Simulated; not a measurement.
Md I, configuration [Rn] 5f13 7s2.

Method: scalar-relativistic Kohn-Sham, PBE, spin-polarised, spherical densities, finite nucleus; open shells are filled with parallel spins first (spin-orbit coupling, left out, can overturn this in heavy ions); Fermi nuclear charge, rms radius 5.89 fm (estimated from 0.836 A^(1/3) + 0.57 fm); hard spherical wall at 12 bohr; computed with a radial shooting solver on a logarithmic mesh with Libxc functionals.

Energy parts (eV):
total: -968954.37
kinetic: 1190497.05
electron-nucleus: -2500242.78
Hartree: 356054.54
exchange-correlation: -15263.19

Orbitals (lengths in bohr, moments of r in powers of bohr; <r^-3> diverges for s and p1/2; r(max) is where P^2 peaks):
orbital,occ.,eigenvalue (eV),<r^4>,<r^-3>,r(max),<1/r>
1s down,1,-146209.6,1.171e-07,-,0.006776,146.7
1s up,1,-146209.6,1.171e-07,-,0.006776,146.7
2s up,1,-28369.39,0.00001525,-,0.04154,34.66
2s down,1,-28369.39,0.00001525,-,0.04154,34.66
2p up,3,-22696.98,0.00001547,71460,0.03660,27.27
2p down,3,-22696.97,0.00001547,71460,0.03660,27.27
3s up,1,-7368.103,0.0005362,-,0.1184,12.64
3s down,1,-7367.956,0.0005362,-,0.1184,12.64
3p up,3,-5826.110,0.0006937,17990,0.1237,10.60
3p down,3,-5825.951,0.0006937,17990,0.1237,10.60
3d up,5,-4676.203,0.0005440,1817,0.1016,9.712
3d down,5,-4676.078,0.0005439,1817,0.1016,9.713
4s up,1,-1972.928,0.01034,-,0.2626,5.542
4s down,1,-1972.834,0.01034,-,0.2627,5.542
4p up,3,-1471.211,0.01517,4968,0.2854,4.740
4p down,3,-1471.135,0.01517,4968,0.2855,4.740
4d up,5,-1032.982,0.01859,465.5,0.2879,4.273
4d down,5,-1032.896,0.01859,465.5,0.2879,4.273
4f up,7,-592.6701,0.01866,107.7,0.2458,3.933
4f down,7,-592.5306,0.01865,107.7,0.2458,3.933
5s up,1,-453.7964,0.1667,-,0.5333,2.571
5s down,1,-453.3676,0.1665,-,0.5332,2.572
5p up,3,-292.5030,0.2857,1292,0.5983,2.176
5p down,3,-291.9602,0.2854,1293,0.5981,2.177
5d up,5,-141.8476,0.5486,101.9,0.6661,1.829
5d down,5,-141.2286,0.5485,102.0,0.6658,1.829
6s up,1,-61.9317,4.140,-,1.118,1.083
6s down,1,-61.4141,4.169,-,1.118,1.081
6p up,3,-25.4418,12.62,184.9,1.373,0.8159
6p down,3,-25.0946,12.81,183.1,1.375,0.8130
5f up,7,-5.6882,5.595,12.23,0.8039,1.246
5f down,6,-5.1134,5.980,12.16,0.8039,1.242
7s up,1,-4.0786,429.3,-,3.152,0.3282
7s down,1,-4.0397,436.8,-,3.167,0.3266
7p up,0,-0.6813,1732,8.373,4.906,0.2129
7p down,0,-0.6723,1748,8.319,4.926,0.2123
6d up,0,-0.3478,727.7,2.560,2.433,0.3425
6d down,0,-0.2923,768.2,2.425,2.483,0.3362
6f down,0,3.1341,4421,0.03685,7.912,0.1410
6f up,0,3.1389,4415,0.03360,7.908,0.1408

The highest occupied level is 7s down at -4.040 eV. Spin moment in Bohr magnetons: 1. The density falls to 0.001 e/bohr^3 at r = 4.98 bohr. Summed over all electrons, <r^2> = 86.03 bohr^2, which gives a Langevin (diamagnetic) susceptibility term of -68.1 x 10^-6 cm^3/mol. The spin density at the nucleus is 0.26 e/bohr^3 (1s 0.01, 2s -0.81, 3s -5.83, 4s 5.49, 5s -17.90, 6s 15.72, 7s 3.57). The electron density at the nucleus is 1.496e+07 e/bohr^3 (large components only). The pressure on the wall is 0.00335 GPa.

Time and hardware: the run behind this took 0.65 s on one thread (processor not recorded).
